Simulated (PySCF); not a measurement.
## Mayer bond orders and bond lengths

Compound: C8H12.
SMILES with atom numbers: `[CH2:1]=[C:2]([CH3:3])[C:4](=[CH2:5])/[CH:6]=[CH:7]\[CH3:8]` (hydrogens: H9, H10 on C1; H11, H12, H13 on C3; H14, H15 on C5; H16 on C6; H17 on C7; H18, H19, H20 on C8)

Structure used (GFN2-xTB), in Å, numbered top down from 1:
```
atom  x, y, z in Å
C1    -1.0020    0.5160   -1.5693
C2    -0.9745   -0.2641   -0.4927
C3    -1.5232   -1.6615   -0.5276
C4    -0.4560    0.2322    0.7942
C5    -0.9412   -0.1930    1.9627
C6     0.5945    1.2639    0.7852
C7     1.7203    1.2389    0.0809
C8     2.1722    0.1535   -0.8373
H9    -0.6372    1.5283   -1.5491
H10   -1.4044    0.1686   -2.5062
H11   -0.8592   -2.3494   -0.0070
H12   -2.4965   -1.6992   -0.0393
H13   -1.6481   -1.9958   -1.5545
H14   -1.7165   -0.9349    2.0360
H15   -0.5697    0.2002    2.8944
H16    0.4266    2.0891    1.4666
H17    2.4135    2.0658    0.1794
H18    1.5208   -0.7128   -0.7824
H19    2.1882    0.5128   -1.8667
H20    3.1871   -0.1480   -0.5788
```

Bond orders from the PBE0/pcSseg-1 density (PySCF). Isolated species at its GFN2-xTB geometry (one conformer only).

(1) Where do the orders between heavy atoms depart from those drawn in the SMILES?

(2) Give the Mayer order of every bond between heavy atoms, beside its length.

Answers

(1) The largest departure is 0.086, at C6–C7 (drawn double, 1.914).

(2) 
```json
{"bond": "C1–C2", "drawn as": "double", "length (Å)": "1.330", "Mayer order": "1.962"}
{"bond": "C2–C3", "drawn as": "single", "length (Å)": "1.502", "Mayer order": "1.064"}
{"bond": "C2–C4", "drawn as": "single", "length (Å)": "1.473", "Mayer order": "1.011"}
{"bond": "C4–C5", "drawn as": "double", "length (Å)": "1.335", "Mayer order": "1.940"}
{"bond": "C4–C6", "drawn as": "single", "length (Å)": "1.472", "Mayer order": "1.052"}
{"bond": "C6–C7", "drawn as": "double", "length (Å)": "1.328", "Mayer order": "1.914"}
{"bond": "C7–C8", "drawn as": "single", "length (Å)": "1.492", "Mayer order": "1.067"}
```

By pair of heavy elements: C–C: lowest C2–C4 (1.011, 1.473 Å), highest C1–C2 (1.962, 1.330 Å); in 3 of the 21 pairs the longer bond (by over 0.003 Å) has the higher order (by 0.02 or more).

Problem. And the bonds to hydrogen?

Solution. C–H: 0.93 to 0.96 (12 bonds).

Problem. Sum the orders of all bonds at each heavy atom with more than one neighbour and set the sums beside the valence in the SMILES.

Solution. C1 3.832 (drawn 4), C2 4.037 (drawn 4), C3 3.908 (drawn 4), C4 4.003 (drawn 4), C5 3.815 (drawn 4), C6 3.914 (drawn 4), C7 3.930 (drawn 4), C8 3.921 (drawn 4). Orders between atoms that aren't bonded are not in these sums.

For a closed shell the Mayer order of atoms A and B is Σ (PS)μν (PS)νμ over the basis functions μ on A and ν on B, with P the density and S the overlap matrix.

Cost: the PBE0/pcSseg-1 NMR shielding run behind this (20 atoms in its input) took 2.3 min on one thread (processor not recorded).
